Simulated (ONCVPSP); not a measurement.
## Which change was made? (U, ONCV)

```json
{"Element": "uranium (U)", "Generator": "ONCVPSP 4.0.1", "Type": "optimised norm-conserving Vanderbilt (ONCV)", "Functional": "LDA (Perdew-Wang 92)", "Relativity": "scalar-relativistic", "Frozen core": "[Xe] 4f14 5d10", "Valence charge": "14", "Reference configuration": "5f3 6s2 6p6 6d1.5 7s1.5", "Partial waves": "6s+7s: rc 2.75 bohr, ncon 4, nbas 7, qcut 4.4 1/bohr, 3 projectors, debl 3.5 Ha; 6p: rc 2.70 bohr, ncon 4, nbas 8, qcut 4.5 1/bohr, 1 projector; 6d: rc 4.00 bohr, ncon 4, nbas 9, qcut 4.6 1/bohr, 2 projectors, debl 3.3 Ha; 5f: rc 1.55 bohr, ncon 4, nbas 8, qcut 10.4 1/bohr, local", "Local potential": "the f channel", "Core correction": "Teter function, fcfact 1.75, rcfact 1.3"}
```

Cutoffs, loose and tight: the cutoffs (Ha) at which the residual kinetic energy of the hardest occupied pseudo-wave falls to 1 and 0.1 mHa per electron. They do not see the model core or the augmentation charge, which bear on the density cutoff. Test errors are all-electron minus pseudo excitation energies from the reference, over the configurations 5f3 6s2 6p6 6d1 7s2; 5f3 6s2 6p6 6d1 7s1; 5f3 6s2 6p6 6d1 7s0; 5f3 6s2 6p5 6d1 7s2; variants that change the core or the reference have their own tests.

The base gives: outcome: generated; cutoff, loose: 43 Ha; cutoff, tight: 48 Ha; bound ghosts: s, p; GHOST(+) flags above zero: d; largest test error (meV): -54.

Question: After one change the result is: outcome: failed: oncvpsp_r: lschvkbb convergence ERROR, n= 4 l= 3. Which change was it?
A. all radii but the core radius scaled by about 1.22 (s 3.36, p 3.30, d 4.90, f 1.90 bohr)
B. fully relativistic
C. d: rc 4.58

Answer: B. The others give: d: rc 4.58 → outcome: generated; cutoff, loose: 43 Ha; cutoff, tight: 48 Ha; bound ghosts: s, p; GHOST(+) flags above zero: d; largest test error (meV): +26 | all radii but the core radius scaled by about 1.22 (s 3.36, p 3.30, d 4.90, f 1.90 bohr) → outcome: generated; cutoff, loose: 37 Ha; cutoff, tight: 42 Ha; bound ghosts: s, p; GHOST(+) flags above zero: d; largest test error (meV): -152.

Timing: 4 timed runs behind this (1 unconverged or failed) lasted 4.1 to 8.3 s of wall time each, on one thread (processor not recorded).
